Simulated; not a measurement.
Input (B3LYP/def2-TZVPD):

Input:
```yaml
crystal:
  periodic: [false, false, false]
  atoms:
    - {symbol: C, position_ang: [-1.97723565, 0.19290964, 0.37995491]}
    - {symbol: C, position_ang: [-0.68865013, 0.60227504, -0.26283132]}
    - {symbol: C, position_ang: [0.47066605, -0.10075517, -0.04994972]}
    - {symbol: O, position_ang: [0.70081760, -1.12426625, 0.64511093]}
    - {symbol: O, position_ang: [1.61516907, 0.42061896, -0.73738613]}
    - {symbol: H, position_ang: [-2.41028913, 0.95988551, 1.04632939]}
    - {symbol: H, position_ang: [-1.80044018, -0.69677299, 0.99027984]}
    - {symbol: H, position_ang: [-2.77617883, -0.06280368, -0.33847585]}
    - {symbol: H, position_ang: [-0.66077050, 1.46979809, -0.91086996]}
    - {symbol: H, position_ang: [2.29110372, -0.20750571, -0.45210502]}
basis:
  gaussian:
    orbitals: def2-TZVPD
hamiltonian:
  xc: {name: B3LYP}
total_charge: -1
output: {forces: true}
```

Output:

```
Functional definition: B3LYP
integrals: 0.13 GiB planned
1145 factors; their error is unknown
mean field: 1.42 GiB planned
mean field evaluation 1: about -7283.7062 eV, gradient 5.7e1 eV
mean field evaluation 2: about -7252.3258 eV, gradient 1.0e2 eV
mean field evaluation 4: about -7290.1812 eV, gradient 9.7e0 eV
mean field evaluation 8: about -7290.4290 eV, gradient 3.1e-1 eV
mean field evaluation 16: about -7290.4241 eV, gradient 7.5e-3 eV
mean field -7290.42409776 eV, -267.9181439657 hartree, gradient 3.5e-5 eV, S^2 0.000000; 0 other end points of the search recorded, 0 dependent functions left out
the calculation of the forces begins
reference -7290.42439159 eV, -267.9181547637 hartree; 20, 20 occupied and 216, 216 virtual orbitals, 1145 factors
Total energy: -7290.42439159 eV, -267.9181547637 hartree
Atom 0 at    -1.977236     0.192910     0.379955 Å, force    -0.022073    -0.004165     0.008908 eV/Å
Atom 1 at    -0.688650     0.602275    -0.262831 Å, force     0.012564    -0.028742     0.017907 eV/Å
Atom 2 at     0.470666    -0.100755    -0.049950 Å, force    -0.081111     0.133803    -0.077383 eV/Å
Atom 3 at     0.700818    -1.124266     0.645111 Å, force     0.033022    -0.091600     0.058922 eV/Å
Atom 4 at     1.615169     0.420619    -0.737386 Å, force     0.022019    -0.029934     0.016288 eV/Å
Atom 5 at    -2.410289     0.959886     1.046329 Å, force     0.001268     0.002202    -0.001213 eV/Å
Atom 6 at    -1.800440    -0.696773     0.990280 Å, force    -0.025427    -0.003025     0.008952 eV/Å
Atom 7 at    -2.776179    -0.062804    -0.338476 Å, force     0.001023     0.001518    -0.002140 eV/Å
Atom 8 at    -0.660771     1.469798    -0.910870 Å, force     0.003751     0.007955    -0.006866 eV/Å
Atom 9 at     2.291104    -0.207506    -0.452105 Å, force     0.054966     0.011987    -0.023376 eV/Å
Dipole moment:    -0.110913     0.172397    -0.098011 e Å
```

It need not be the lowest isomer of its formula. Whether it binds its extra electron was not tested at this geometry.
